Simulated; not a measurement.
Results of a calculation; reference values are marked as such.
All-electron atom: Se II in [Ar] 3d10 4s1 4p3 4f1 (not the ground configuration). Level of theory: Dirac Kohn-Sham, LDA (Slater exchange, Perdew-Wang correlation), spin-unpolarised, spherical densities, point nucleus; open shells are shared between the two j in proportion to 2j + 1 (a radial shooting solver on a logarithmic mesh with Libxc functionals).

Unscreened Slater integrals over Kohn-Sham orbitals (cm^-1). Large and small components are both included. Empty in this configuration: 5s1/2.

integral          value
F0(4f7/2,4f7/2)   23488
F2(4f7/2,4f7/2)   12759
F4(4f7/2,4f7/2)  8435.1
F6(4f7/2,4f7/2)  6213.4
F0(4f7/2,4f5/2)   23489
F2(4f7/2,4f5/2)   12759
F4(4f7/2,4f5/2)  8435.2
G2(4f7/2,4f5/2)   12759
G4(4f7/2,4f5/2)  8435.0
G6(4f7/2,4f5/2)  6213.3
F0(4f7/2,4p3/2)   29802
F2(4f7/2,4p3/2)  3843.7
G2(4f7/2,4p3/2)  999.51
G4(4f7/2,4p3/2)  646.39
F0(4f7/2,4p1/2)   29808
G4(4f7/2,4p1/2)  613.60
F0(4f7/2,5s1/2)   28610
G3(4f7/2,5s1/2)  6206.8
F0(4f5/2,4f5/2)   23489
F2(4f5/2,4f5/2)   12759
F4(4f5/2,4f5/2)  8435.2
F0(4f5/2,4p3/2)   29803
F2(4f5/2,4p3/2)  3844.2
G2(4f5/2,4p3/2)  999.67
G4(4f5/2,4p3/2)  646.48
F0(4f5/2,4p1/2)   29809
G2(4f5/2,4p1/2)  949.31
F0(4f5/2,5s1/2)   28611
G3(4f5/2,5s1/2)  6207.2
F0(4p3/2,4p3/2)  100070
F2(4p3/2,4p3/2)   52706
F0(4p3/2,4p1/2)  100860
G2(4p3/2,4p1/2)   53069
F0(4p3/2,5s1/2)   56574
G1(4p3/2,5s1/2)  5591.9
F0(4p1/2,4p1/2)  101670
F0(4p1/2,5s1/2)   56704
G1(4p1/2,5s1/2)  5407.3
F0(5s1/2,5s1/2)   45596

Cost: the calculation behind this took 0.16 s on one thread (processor not recorded).
